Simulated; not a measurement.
The gradient vanishes at this geometry of [SiH(OH)2]+.

```xyz
6

Si    -0.3237     0.0000     0.2321
H     -1.3367     0.0000     1.2992
O     -0.8989     0.0000    -1.2375
H     -0.4008     0.0000    -2.0777
O      1.2430     0.0000     0.4654
H      1.7173     0.0000     1.3186
```
Charge +1, spin multiplicity 1.

Problem. Is this stationary point a minimum or a saddle point for PBE/def2-TZVP, restricted? Give the evidence from the Hessian.

Solution. Minimum. Harmonic wavenumbers (cm⁻¹): 302, 410, 441, 573, 636, 678 (the lowest ones).
